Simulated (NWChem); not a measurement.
System: CH₈GaP; SMILES of its parts P.[CH3][GaH2]

```xyz
11

Ga    -0.4529     0.6570     0.0000
H     -1.2741     0.6036     1.3628
H     -1.2757     0.6026    -1.3620
C      1.3799     1.4525    -0.0002
H      1.2833     2.5585     0.0215
H      1.9529     1.1887    -0.9118
H      1.9674     1.1556     0.8918
P      0.1461    -1.8392     0.0000
H      0.9100    -2.3975     1.0748
H      0.9114    -2.3982    -1.0735
H     -0.9061    -2.8087    -0.0005
```
Atoms are numbered in this order, from 1.

All runs: NWChem. Pople sets run with spherical d functions. Coordinates come from a PBE-D3(BJ)/def2-SVP optimisation.

Estimate the computed values for PBE/6-31G*. Quantities: highest occupied level (eV); orbital gap (eV); dipole (D).


* **highest occupied level (eV)**: -6.04
* **orbital gap (eV)**: 5.29
* **dipole (D)**: 3.73
